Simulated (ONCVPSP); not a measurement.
**PBE ONCV dataset for Am, scalar-relativistic all-electron reference.**

ONCVPSP 4.0.1 input, shortened (lines: element, Z, core and valence counts, functional; n l f; lmax; l rc ep ncon nbas qcut; lloc lpopt rc5 dvloc0; l nproj debl; icmod fcfact rcfact), PBE, scalar-relativistic:

```
  Am 95.00   14    2        4      upf
    1    0    2.00
    2    0    2.00
    2    1    6.00
    3    0    2.00
    3    1    6.00
    3    2   10.00
    4    0    2.00
    4    1    6.00
    4    2   10.00
    4    3   14.00
    5    0    2.00
    5    1    6.00
    5    2   10.00
    6    0    2.00
    5    3    6.00
    6    1    6.00
    3
    0    2.10    0.14    4    8    3.80
    1    2.10    0.00    4    9    7.90
    2    2.10    0.09    4    8    5.00
    3    1.20    0.00    4    8   10.70
    4    5    0.80    2.00
    0    2    2.60
    1    2    2.40
    2    3    0.90
    3    3    3.40
    1    0.50    0.00
```

All-electron outer shells of the reference configuration (PBE, scalar-relativistic, ld1.x):

```json
{"shell": "5f", "level (eV)": "-29.55", "outermost node (bohr)": "0.41", "outermost maximum (bohr)": "0.95"}
```

Question: Does this generation succeed?

Answer: No. ONCVPSP 4.0.1 stopped with "optimize: ERROR ps0norm > uunorm, code will stop": the continuity conditions at rc already need more norm inside rc than the all-electron wave has, so norm conservation cannot be met. It happened in the s channel.

Run time: the ONCVPSP run behind this lasted 0.57 s of wall time on one thread (processor not recorded).
